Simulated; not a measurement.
## Molecular dynamics of ClHOZn

The input (input.yaml):

```yaml
crystal:
  periodic: [false, false, false]
  atoms:
    - { symbol: Zn, position_ang: [-0.06632, -0.020519, -0.048515] }
    - { symbol: O, position_ang: [-0.033135, -0.010252, 1.709303] }
    - { symbol: H, position_ang: [-0.850145, -0.263035, 2.153233] }
    - { symbol: Cl, position_ang: [0.0401, 0.012407, -2.136921] }
basis:
  gaussian: { orbitals: def2-SVP }
hamiltonian:
  xc: cam_b3lyp
  dispersion: d4
md:
  timestep: 1.0
  n_steps: 250
  ensemble: nvt_langevin
  temperature: 200.0
  initial_velocities: maxwell_boltzmann
  seed: 595512
  friction: 0.01
  masses: [{ species: H, mass: 2.014 }]
```

Command:

```bash
$ dft run input.yaml --threads 2 --pin off --max-ram 3072MiB --backend cpu --events-out ev --progress --plain --runs-dir out
```

It starts from a relaxed structure.

Output, in part (step lines, the closing report, with atoms numbered from 0):

```
md step     0: t =     0.00 fs  T =   150.0 K  F+E_penalty+E_count = -62997.62534605 eV  E_kin = 0.077556 eV  (29 SCF iters)
md step     1: t =     1.00 fs  T =   143.0 K  F+E_penalty+E_count = -62997.61728577 eV  E_kin = 0.073939 eV  (32 SCF iters)
md step     2: t =     2.00 fs  T =   121.5 K  F+E_penalty+E_count = -62997.60080471 eV  E_kin = 0.062803 eV  (33 SCF iters)
md step     3: t =     3.00 fs  T =   113.9 K  F+E_penalty+E_count = -62997.59420200 eV  E_kin = 0.058886 eV  (26 SCF iters)
md step     4: t =     4.00 fs  T =   129.1 K  F+E_penalty+E_count = -62997.60402604 eV  E_kin = 0.066743 eV  (26 SCF iters)
md step     5: t =     5.00 fs  T =   170.3 K  F+E_penalty+E_count = -62997.61704701 eV  E_kin = 0.088064 eV  (32 SCF iters)
md step     6: t =     6.00 fs  T =   176.0 K  F+E_penalty+E_count = -62997.61853076 eV  E_kin = 0.090990 eV  (33 SCF iters)
md step     7: t =     7.00 fs  T =   146.4 K  F+E_penalty+E_count = -62997.60755459 eV  E_kin = 0.075718 eV  (33 SCF iters)
[... lines left out ...]
md step   247: t =   247.00 fs  T =   169.4 K  F+E_penalty+E_count = -62997.54274582 eV  E_kin = 0.087607 eV  (26 SCF iters)
md step   248: t =   248.00 fs  T =   179.5 K  F+E_penalty+E_count = -62997.54106233 eV  E_kin = 0.092797 eV  (26 SCF iters)
md step   249: t =   249.00 fs  T =   166.4 K  F+E_penalty+E_count = -62997.53875722 eV  E_kin = 0.086026 eV  (26 SCF iters)
md step   250: t =   250.00 fs  T =   159.7 K  F+E_penalty+E_count = -62997.54001886 eV  E_kin = 0.082597 eV  (28 SCF iters)
Total energy: -62997.54012338 eV, -2315.1168982678 hartree
Atom 0 at     0.031353    -0.128669     0.202115 Å, force     0.456004     0.029375     1.229696 eV/Å
Atom 1 at     0.263569    -0.097153     1.975836 Å, force    -1.208742    -0.025736    -0.357902 eV/Å
Atom 2 at    -0.634749    -0.102532     2.373132 Å, force     0.804899     0.010424     0.012684 eV/Å
Atom 3 at     0.256241    -0.147353    -1.831087 Å, force    -0.052161    -0.014063    -0.884478 eV/Å
Dipole moment:    -0.449429    -0.007250     0.176456 e Å
```

The steps, from the saved trajectory:

| time (fs) | T (K) | potential energy less start (eV) |
| --- | --- | --- |
| 0.0 | 150 | 0.000 |
| 8.0 | 98 | 0.030 |
| 16.0 | 120 | 0.020 |
| 24.0 | 173 | 0.020 |
| 32.0 | 128 | 0.081 |
| 40.0 | 199 | 0.054 |
| 48.0 | 180 | 0.049 |
| 56.0 | 134 | 0.086 |
| 64.0 | 201 | 0.060 |
| 72.0 | 212 | 0.046 |
| 80.0 | 208 | 0.050 |
| 88.0 | 223 | 0.026 |
| 96.0 | 189 | 0.025 |
| 104.0 | 169 | 0.008 |
| 112.0 | 178 | 0.006 |
| 120.0 | 132 | 0.035 |
| 128.0 | 119 | 0.052 |
| 136.0 | 125 | 0.026 |
| 144.0 | 188 | 0.022 |
| 152.0 | 149 | 0.031 |
| 160.0 | 156 | 0.020 |
| 168.0 | 123 | 0.035 |
| 176.0 | 123 | 0.050 |
| 184.0 | 161 | 0.028 |
| 192.0 | 117 | 0.040 |
| 200.0 | 136 | 0.053 |
| 208.0 | 99 | 0.056 |
| 216.0 | 98 | 0.079 |
| 224.0 | 159 | 0.067 |
| 232.0 | 232 | 0.017 |
| 240.0 | 229 | 0.052 |
| 248.0 | 179 | 0.084 |

All steps were run. The mean temperature of the second half is 24 % below the set value. A run of 0.25 ps of so small a system gives no equilibrium averages.

The same pairs are bonded in the first frame and the last. Pairs count as bonded within 1.25 times the sum of covalent radii (0.12 Å more for H–H).

Last frame:

```xyz
4
Properties=species:S:1:pos:R:3
Zn 0.031 -0.129 0.202
O 0.264 -0.097 1.976
H -0.635 -0.102 2.373
Cl 0.256 -0.147 -1.831
```

The run took 9 min on 2 threads of Arm Neoverse N1, with other jobs on the host, peak memory 0.14 GiB.
